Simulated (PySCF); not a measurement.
PySCF input file for B(F)(OH)2(NH3) (BFH₅NO₂), SMILES N.OB(O)F (of its parts, which are bonded in the computed structure), neutral, multiplicity 1, TDDFT-CAM-B3LYP/def2-SVPD. Geometry optimised at B3LYP-D3(BJ)/def2-SVP. The structure was generated by enumeration; whether it is a known compound was not checked. The values are those of a single conformer.

```python
import numpy as np
from pyscf import gto, scf, dft, tdscf

mol = gto.M(
    atom='''
    B    -0.16027255    0.05996937    0.11076101
    F     0.14283153    1.42441788    0.19278520
    O    -0.02629547   -0.61831022    1.34798654
    H     0.30499461   -0.01260214    2.02037082
    O    -1.29068936   -0.28390973   -0.66428221
    H    -2.02753031   -0.48678831   -0.07786340
    N     1.10331403   -0.50353879   -0.90556445
    H     1.05606118   -1.52276316   -0.95190079
    H     2.02456299   -0.22631319   -0.56288334
    H     0.97047099   -0.12860978   -1.84727844
    ''',
    basis='def2-SVPD',
    charge=0,
    spin=0,
    max_memory=1600,
    verbose=4,
)
mf = dft.RKS(mol, xc='cam-b3lyp').density_fit(auxbasis='def2-universal-jkfit')
mf.grids.level = 3
mf.conv_tol = 1e-9
mf.max_cycle = 100
mf.kernel()
mf.grids = dft.Grids(mol).set(level=1).build(with_non0tab=True)  # coarser grid for the response kernel
td = tdscf.TDDFT(mf)
td.singlet = True
td.nstates = 10
td.conv_tol = 1e-4
td.positive_eig_threshold = 1e-6
td.kernel(x0=td.get_init_guess(mf, 15))
td.analyze()
tt = tdscf.TDA(mf)
tt.singlet = False
tt.nstates = 4
tt.conv_tol = 1e-4
tt.positive_eig_threshold = 1e-6
tt.kernel(x0=tt.get_init_guess(mf, 9))
tt.analyze(verbose=3)
```

Output:

```
PySCF version 2.14.0

[INPUT] verbose = 4
[INPUT] num. atoms = 10
[INPUT] num. electrons = 42
[INPUT] charge = 0
[INPUT] spin (= nelec alpha-beta = 2S) = 0
[INPUT] symmetry False subgroup None
[INPUT] Mole.unit = angstrom
[INPUT] Symbol           X                Y                Z      unit          X                Y                Z       unit  Magmom
[INPUT]  1 B     -0.160272550000   0.059969370000   0.110761010000 AA   -0.302871224786   0.113325685163   0.209307974180 Bohr   0.0
[INPUT]  2 F      0.142831530000   1.424417880000   0.192785200000 AA    0.269912473653   2.691759680134   0.364311228870 Bohr   0.0
[INPUT]  3 O     -0.026295470000  -0.618310220000   1.347986540000 AA   -0.049691236617  -1.168436975820   2.547325380200 Bohr   0.0
[INPUT]  4 H      0.304994610000  -0.012602140000   2.020370820000 AA    0.576356282369  -0.023814593183   3.817947519863 Bohr   0.0
[INPUT]  5 O     -1.290689360000  -0.283909730000  -0.664282210000 AA   -2.439049402290  -0.536511633799  -1.255311446321 Bohr   0.0
[INPUT]  6 H     -2.027530310000  -0.486788310000  -0.077863400000 AA   -3.831476995154  -0.919896586540  -0.147140501127 Bohr   0.0
[INPUT]  7 N      1.103314030000  -0.503538790000  -0.905564450000 AA    2.084961346090  -0.951550406195  -1.711268798642 Bohr   0.0
[INPUT]  8 H      1.056061180000  -1.522763160000  -0.951900790000 AA    1.995666400985  -2.877605324977  -1.798831790857 Bohr   0.0
[INPUT]  9 H      2.024562990000  -0.226313190000  -0.562883340000 AA    3.825869573031  -0.427669947477  -1.063695352680 Bohr   0.0
[INPUT] 10 H      0.970470990000  -0.128609780000  -1.847278440000 AA    1.833924382936  -0.243037261141  -3.490850327414 Bohr   0.0

nuclear repulsion = 192.602086080275
number of shells = 63
number of NR pGTOs = 209
number of NR cGTOs = 149
basis = def2-SVPD
ecp = {}


[settings echo left out]
init E= -333.10349172177
  HOMO = -0.399471249587025  LUMO = -0.0154108084127684  gap/eV = 10.45082
cycle= 1 E= -332.570490379243  delta_E= 0.533  |g|= 0.994  |ddm|= 4.13
  HOMO = -0.20367584473855  LUMO = 0.0121536648988441  gap/eV = 5.87302
cycle= 2 E= -332.502565991815  delta_E= 0.0679  |g|= 1.22  |ddm|= 2.04
  HOMO = -0.360935855593623  LUMO = 0.0104082686509006  gap/eV = 10.10479
cycle= 3 E= -332.759503003305  delta_E= -0.257  |g|= 0.0474  |ddm|= 1.04
  HOMO = -0.356592689380897  LUMO = 0.0132851283408488  gap/eV = 10.06489
cycle= 4 E= -332.759796251258  delta_E= -0.000293  |g|= 0.0311  |ddm|= 0.12
  HOMO = -0.358357541271837  LUMO = 0.0141315351921856  gap/eV = 10.13594
cycle= 5 E= -332.759956079876  delta_E= -0.00016  |g|= 0.00788  |ddm|= 0.0282
  HOMO = -0.358327045292776  LUMO = 0.0141208716428327  gap/eV = 10.13482
cycle= 6 E= -332.759966157806  delta_E= -1.01e-05  |g|= 0.00166  |ddm|= 0.00831
  HOMO = -0.358451926338348  LUMO = 0.0140488520505739  gap/eV = 10.13626
cycle= 7 E= -332.759966617963  delta_E= -4.6e-07  |g|= 0.000655  |ddm|= 0.00202
  HOMO = -0.358417917096024  LUMO = 0.0140596442625229  gap/eV = 10.13563
cycle= 8 E= -332.759966708708  delta_E= -9.07e-08  |g|= 6.08e-05  |ddm|= 0.000752
  HOMO = -0.358420495010014  LUMO = 0.01406062375513  gap/eV = 10.13573
cycle= 9 E= -332.759966709767  delta_E= -1.06e-09  |g|= 2.06e-05  |ddm|= 0.000142
  HOMO = -0.358419788436093  LUMO = 0.0140607961675174  gap/eV = 10.13571
cycle= 10 E= -332.75996670985  delta_E= -8.34e-11  |g|= 1.36e-05  |ddm|= 5.2e-05
  HOMO = -0.358419181053112  LUMO = 0.0140607060951377  gap/eV = 10.13569
Extra cycle  E= -332.759966709831  delta_E= 1.96e-11  |g|= 1.76e-05  |ddm|= 2.59e-05
converged SCF energy = -332.759966709831
tot grids = 38320
Overwritten attributes  positive_eig_threshold  of <class 'pyscf.tdscf.rks.TDDFT'>


******** <class 'pyscf.tdscf.rks.TDDFT'> for <class 'pyscf.df.df_jk.DFRKS'> ********
nstates = 10 singlet
deg_eia_thresh = 1.000e-03
wfnsym = None
conv_tol = 0.0001
eigh lindep = 1e-12
eigh level_shift = 0
eigh max_cycle = 100


Excitation energies (eV)
[7.18810571 7.45059885 8.28790186 8.37124917 8.48043048 8.80417492
 9.08946151 9.14309316 9.2464825  9.35574236]

** Singlet excitation energies and oscillator strengths **
Excited State   1:      7.18811 eV    172.49 nm  f=0.0593
      20 -> 24       -0.10025
      21 -> 22        0.67039
      21 -> 23       -0.11754
Excited State   2:      7.45060 eV    166.41 nm  f=0.0136
      20 -> 22        0.64892
      20 -> 23       -0.16066
      21 -> 24       -0.16005
Excited State   3:      8.28790 eV    149.60 nm  f=0.0258
      17 -> 22        0.11831
      19 -> 22       -0.30658
      20 -> 24        0.18913
      20 -> 26       -0.13113
      21 -> 22        0.12497
      21 -> 23        0.51548
Excited State   4:      8.37125 eV    148.11 nm  f=0.0212
      19 -> 22       -0.53317
      19 -> 23        0.12364
      19 -> 24       -0.11131
      20 -> 24       -0.11414
      21 -> 23       -0.29447
      21 -> 24        0.18889
Excited State   5:      8.48043 eV    146.20 nm  f=0.0018
      18 -> 22       -0.14498
      19 -> 22       -0.24275
      20 -> 22       -0.20482
      20 -> 23       -0.39867
      20 -> 24        0.12911
      21 -> 24       -0.34833
      21 -> 26        0.18973
Excited State   6:      8.80417 eV    140.82 nm  f=0.0366
      17 -> 22       -0.15677
      18 -> 22       -0.36485
      18 -> 23        0.10664
      20 -> 23        0.35730
      20 -> 24        0.31372
      21 -> 23       -0.12095
      21 -> 24       -0.19834
Excited State   7:      9.08946 eV    136.40 nm  f=0.0602
      17 -> 22        0.57872
      19 -> 23       -0.12685
      20 -> 23        0.24515
      21 -> 24       -0.18375
Excited State   8:      9.14309 eV    135.60 nm  f=0.0127
      17 -> 22        0.21127
      18 -> 22       -0.47163
      20 -> 23       -0.15265
      20 -> 25       -0.11834
      21 -> 24        0.33592
      21 -> 25        0.17795
Excited State   9:      9.24648 eV    134.09 nm  f=0.0032
      17 -> 22       -0.12615
      18 -> 22       -0.18907
      20 -> 23        0.10858
      20 -> 24       -0.47624
      21 -> 23        0.22301
      21 -> 24       -0.28655
      21 -> 26       -0.14112
      21 -> 28       -0.10882
Excited State  10:      9.35574 eV    132.52 nm  f=0.0038
      17 -> 22        0.12762
      18 -> 22       -0.13746
      20 -> 26        0.13017
      21 -> 25       -0.60563
      21 -> 26       -0.16225

** Transition electric dipole moments (AU) **
state          X           Y           Z        Dip. S.      Osc.
  1        -0.4854      0.2939      0.1226      0.3370      0.0593
  2         0.2052      0.1793      0.0205      0.0747      0.0136
  3        -0.0145     -0.2376      0.2651      0.1270      0.0258
  4        -0.1249     -0.2262      0.1916      0.1034      0.0212
  5        -0.0126     -0.0288      0.0872      0.0086      0.0018
  6         0.0695     -0.2072     -0.3489      0.1695      0.0366
  7        -0.3892      0.2577      0.2289      0.2703      0.0602
  8        -0.0646     -0.0844     -0.2132      0.0567      0.0127
  9         0.1124     -0.0066     -0.0360      0.0140      0.0032
 10         0.0320      0.1218     -0.0289      0.0167      0.0038

** Transition velocity dipole moments (imaginary part, AU) **
state          X           Y           Z        Dip. S.      Osc.
  1        -0.1313      0.0796      0.0340      0.0247      0.0624
  2         0.0572      0.0494      0.0046      0.0057      0.0140
  3        -0.0064     -0.0737      0.0841      0.0125      0.0275
  4        -0.0390     -0.0711      0.0596      0.0101      0.0219
  5        -0.0050     -0.0096      0.0276      0.0009      0.0019
  6         0.0223     -0.0674     -0.1177      0.0189      0.0389
  7        -0.1336      0.0904      0.0761      0.0318      0.0635
  8        -0.0202     -0.0268     -0.0703      0.0061      0.0120
  9         0.0368     -0.0013     -0.0125      0.0015      0.0030
 10         0.0071      0.0386     -0.0104      0.0016      0.0032

** Transition magnetic dipole moments (imaginary part, AU) **
state          X           Y           Z
  1        -0.0451      0.4274      0.4386
  2        -0.3022     -0.4983      0.3134
  3        -0.1310     -0.1548     -0.2083
  4        -0.4570      0.1143      0.0543
  5        -0.2562      0.0928     -0.0463
  6        -0.2457      0.4003     -0.0197
  7         0.0939     -0.1017     -0.3221
  8        -0.2992      0.1746     -0.2411
  9        -0.0039      0.0781     -0.0214
 10        -0.0489     -0.1374     -0.0704
Overwritten attributes  positive_eig_threshold  of <class 'pyscf.tdscf.rks.TDA'>


******** <class 'pyscf.tdscf.rks.TDA'> for <class 'pyscf.df.df_jk.DFRKS'> ********
nstates = 4 triplet
deg_eia_thresh = 1.000e-03
wfnsym = None
conv_tol = 0.0001
eigh lindep = 1e-12
eigh level_shift = 0
eigh max_cycle = 100


Excitation energies (eV)
[6.99531178 7.26333948 8.03769476 8.17951522]

** Triplet excitation energies and oscillator strengths **
Excited State   1:      6.99531 eV    177.24 nm  f=0.0000
Excited State   2:      7.26334 eV    170.70 nm  f=0.0000
Excited State   3:      8.03769 eV    154.25 nm  f=0.0000
Excited State   4:      8.17952 eV    151.58 nm  f=0.0000
```

The calculation finished and met its thresholds.

Cost: around 7 core-minutes (rough).
